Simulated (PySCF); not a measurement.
Two species compared at the same levels of theory.

First species: C8H5F3.
Structure used (PBE0-D3(BJ)/def2-SVP), in Å, numbered top down from 1:
```
atom  x, y, z in Å
C1    -3.6769    0.2582    1.5788
C2    -2.7927    0.6740    0.6747
C3    -2.1815   -0.2127   -0.3787
C4    -0.7282   -0.2238   -0.3348
C5     0.4887   -0.2114   -0.2806
C6     1.8555   -0.2018   -0.2298
C7     3.0705   -0.1903   -0.1881
C8     4.5335   -0.1731   -0.1331
F9     4.9923   -1.0561    0.7543
F10    5.0652   -0.4757   -1.3180
F11    4.9865    1.0299    0.2200
H12   -4.0117   -0.7832    1.6187
H13   -4.1010    0.9463    2.3142
H14   -2.4676    1.7203    0.6636
H15   -2.4924    0.1317   -1.3828
H16   -2.5577   -1.2444   -0.2748
```

Second species: InH3.
SMILES: `[H][In]([H])[H]`

Levels: CAM-B3LYP/def2-SVPD for dipole moment, HOMO energy, LUMO energy, HOMO–LUMO gap and static isotropic polarisability; TDDFT CAM-B3LYP/def2-SVPD for lowest singlet excitation. Geometries: PBE0-D3(BJ)/def2-SVP. Each structure is a single optimised conformer of the isolated species (atoms past krypton carry core potentials, spin–orbit coupling is left out); the electronic structure was computed with PySCF and density fitting.

Dipoles, sizes and rotational constants follow the conformer. The torsions of the flexible species, by atom-mapped SMILES:
- `[CH2:1]=[CH:2][CH2:3][C:4]#[C:5][C:6]#[C:7][C:8]([F:9])([F:10])[F:11]`: C1–C2–C3–C4 -124°

Values for the first species:

* Dipole moment: 4.40 D
* HOMO energy: -9.04 eV
* LUMO energy: -0.37 eV
* HOMO–LUMO gap: 8.67 eV
* Lowest singlet excitation: 4.54 eV
* Static isotropic polarisability: 108.7 au

Question: Estimate the same properties for the second species, and the change in each.

Answer: 
```tsv
property	first	second	second less first
dipole moment	4.40 D	0.00 D	-4.40 D
HOMO energy	-9.04 eV	-9.53 eV	-0.49 eV
LUMO energy	-0.37 eV	-1.10 eV	-0.73 eV
HOMO–LUMO gap	8.67 eV	8.43 eV	-0.24 eV
lowest singlet excitation	4.54 eV	4.87 eV	+0.33 eV
static isotropic polarisability	108.7 au	41.4 au	-67.3 au
```

On the first: The polarisability is 16.11 Å³ as a volume (1 au = 0.148185 Å³), or 1.36 au for each of the 80 electrons. A dipole of 4.40 D is allowed in C1, and pure rotational transitions are dipole-allowed.

On the second: S1 lies 3.56 eV below the HOMO–LUMO gap. The 10 singlets span 4.87 to 8.91 eV, and their oscillator strengths add up to 2.21. Atoms past krypton carry effective core potentials; spin–orbit coupling is left out.

Cost: of two timed runs behind this (TDDFT CAM-B3LYP/def2-SVPD; inputs of 4 to 16 atoms), the shorter needed 3.2 s of wall time and the longer 78 s, on one thread of Intel Xeon 6975P-C (where recorded). Some hosts were shared with other jobs.
